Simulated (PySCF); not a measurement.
## How the electrostatic solvation energy scales with the dielectric constant

System: CH$_{6}$GeZn, singlet, at a GFN2-xTB geometry (such geometries of metal compounds can be far from the true shape). Level: PBE/6-31G in PySCF. Sums are taken with unrounded values, so a last digit can differ.

IEF-PCM at a fixed geometry gives E(solvent) - E(gas) = -8.75 kcal/mol in dimethylsulfoxide (ε = 46.826). Other solvents: acetonitrile (ε = 35.688), toluene (ε = 2.3741), n-hexane (ε = 1.8819).

Estimate the other solvents by scaling with f(ε) = (ε - 1)/(2ε + 1) (Onsager, for a dipole).

f = 0.4842 for dimethylsulfoxide; each estimate is -8.75 × f(ε)/0.4842.
| solvent | f(ε) | estimate (kcal/mol) | IEF-PCM run (kcal/mol) |
|---|---|---|---|
| acetonitrile | 0.4793 | -8.66 | -8.64 |
| toluene | 0.2390 | -4.32 | -3.76 |
| n-hexane | 0.1851 | -3.35 | -2.83 |
The scaling leaves out higher multipoles, the cavity's shape and the solute's polarisation. Cavity and dispersion terms are in neither column.
